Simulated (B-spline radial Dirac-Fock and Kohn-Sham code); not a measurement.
# X-ray emission lines of Fr³¹⁺

System: the Fr³¹⁺ ion, [Kr] 4d10 4f10.

The run's input, task.json:

```json
{"items": [{
  "Z": 87,
  "q": 31,
  "cfg": [[1, 0, 2], [2, 0, 2], [2, 1, 6], [3, 0, 2], [3, 1, 6], [3, 2, 10], [4, 0, 2], [4, 1, 6], [4, 2, 10], [4, 3, 10]],
  "A": 223,
  "rrms": 5.6951,
  "do": ["binding"]
}]}
```

Launch: `python xray_run.py task.json out`

Method: relaxed Dirac-Fock hole states (ΔSCF) with Breit and QED corrections and a finite nucleus. Computed with a radial atomic solver. A line energy is the difference of two single-hole energies; the list is a selection of electric-dipole transitions between resolved j subshells. Correlation and solid-state effects are left out.

```
 line  energy (keV)  wavelength (Å)
 Kβ2'       100.393         0.12350
Kβ2''       100.213         0.12372
  Kβ1        97.497         0.12717
  Kβ3        96.835         0.12804
  Kα1        86.111         0.14398
  Kα2        83.234         0.14896
  Lγ3        17.896         0.69282
  Lγ2        17.716         0.69985
  Lγ1        17.397         0.71268
  Lγ5        16.831         0.73664
  Lβ3        15.000         0.82654
  Lβ1        14.790         0.83832
```
